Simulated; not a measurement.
`CC[O][AlH][F]` + H₂ → `CC[O][AlH2]` + H–F  (hydrogenolysis of the Al–F bond)

Gas-phase electronic energies from the program, PBE0-D4/def2-TZVP geometries. CCSD(T)/CBS adds triple-zeta CCSD(T) − MP2 to the extrapolated MP2 energy (def2 sets, frozen cores). This one scheme is used for every species. DFT in def2-TZVPP. HSE06 is defined as in plane-wave codes. Each species was taken in one conformer, which may not be the lowest.

`CC[O][AlH][F]`:

Cartesian coordinates in Å:
```
C -0.380 -0.214 1.589
C 0.071 -0.779 0.262
O 0.703 0.205 -0.513
Al 0.414 0.989 -1.963
F 1.503 2.126 -2.435
H -0.826 -0.998 2.207
H 0.468 0.213 2.129
H -1.125 0.572 1.445
H -0.788 -1.210 -0.272
H 0.785 -1.594 0.429
H -0.825 0.692 -2.878
```

H₂:

Z-matrix (Å, degrees):
```
H
H 1 0.746
```

`CC[O][AlH2]`:

Cartesian coordinates in Å:
```
C -0.689 -0.214 1.465
C -0.025 -0.766 0.224
O -0.278 0.051 -0.887
Al 0.699 0.991 -1.891
H -1.764 -0.107 1.306
H -0.529 -0.882 2.316
H -0.282 0.768 1.720
H -0.415 -1.769 0.012
H 1.056 -0.873 0.397
H 2.261 1.024 -1.620
H -0.034 1.779 -3.043
```

H–F:

Cartesian coordinates in Å:
```
F 0.283 0.344 -0.115
H -0.283 -0.344 0.115
```

| level | ΔE (kJ/mol) | difference from CCSD(T)/CBS |
| --- | --- | --- |
| PBE-D4 | 162.3 | -6.5 |
| BLYP-D4 | 172.6 | 3.8 |
| HSE06-D4 | 159.8 | -9.0 |
| r2SCAN | 175.6 | 6.8 |
| r2SCANh | 173.7 | 4.9 |
| HSE06 | 159.4 | -9.4 |
| BHLYP | 169.6 | 0.8 |
| CCSD/def2-TZVPP | 165.6 | -3.2 |
| SCS-MP2/def2-QZVPP | 173.4 | 4.6 |
| MP2/CBS(def2) | 175.3 | 6.5 |
| CCSD(T)/CBS | 168.8 | 0 |

Largest T1 diagnostic among the species: 0.012.

Leaving LDA and LC-ωPBE aside and taking each functional with its dispersion term where it has one, the values, not all of them listed here, spread over 15.9 kJ/mol, from HSE06-D4 to r2SCAN-D4. From r2SCAN to r2SCAN0 (25 % exact exchange), in def2-TZVPP and without D4, ΔE moves by −4.7 kJ/mol.

CCSD(T)/CBS has its own doubt, a few kJ/mol and more with outer-core shells, so smaller differences from it don't rank the levels.

Wall-clock times of runs on species here (2 to 11 atoms): CCSD(T)/def2-QZVPP single point (2 runs), 0.15 to 0.75 s each on 2 threads; PBE-D4/def2-TZVPP single point (4 runs), 0.1 to 3.7 s each on 2 to 4 threads; r2SCAN-D4/def2-TZVPP single point (4 runs), 0.2 to 7.5 s each on 2 to 4 threads; HSE06-D4/def2-TZVPP single point, 4.9 s on 2 threads; MP2/def2-QZVPP single point (2 runs), 14 to 35 s each on 2 to 4 threads; PBE0-D4/def2-TZVP vibrational analysis (4 runs), 0.15 s to 3.3 min each on 2 to 4 threads. The processor was Intel Xeon Platinum 8488C (where recorded). Some hosts were shared, so the times are rough. The program was a development build.
